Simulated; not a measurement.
All-electron atom: No98+ in [He] 2s2. Method: scalar-relativistic Kohn-Sham, PBE, spin-polarised, spherical densities, finite nucleus; Fermi nuclear charge, rms radius 5.9 fm (estimated from 0.836 A^(1/3) + 0.57 fm); computed with a radial shooting solver on a logarithmic mesh with Libxc functionals.

Normalised radial functions P(r) = r R(r), r in bohr:

r,1s,2p
0.001237,4.5243,0.0863
0.001637,5.2480,0.1331
0.002148,5.9841,0.2022
0.002842,6.7326,0.3096
0.003731,7.3859,0.4652
0.004936,7.8879,0.7001
0.006479,8.0969,1.0265
0.008573,7.9032,1.4900
0.01125,7.2314,2.0791
0.01489,6.0395,2.8126
0.01954,4.5271,3.5751
0.02586,2.8852,4.2483
0.03394,1.5305,4.5621
0.04491,0.6102,4.3013
0.05895,0.1776,3.4269
0.07799,0.0314,2.1517
0.1024,0.0032,1.0179
0.1355,0.0001,0.3145

1s: eigenvalue -164629 eV, 0 radial nodes, <r> = 0.0116 bohr, 90 % of the charge inside 0.0217 bohr. 2p (empty): eigenvalue -36162 eV, 0 radial nodes, <r> = 0.0449 bohr, 90 % of the charge inside 0.0732 bohr.

The run behind this took 0.07 s of wall time on one thread (processor not recorded).
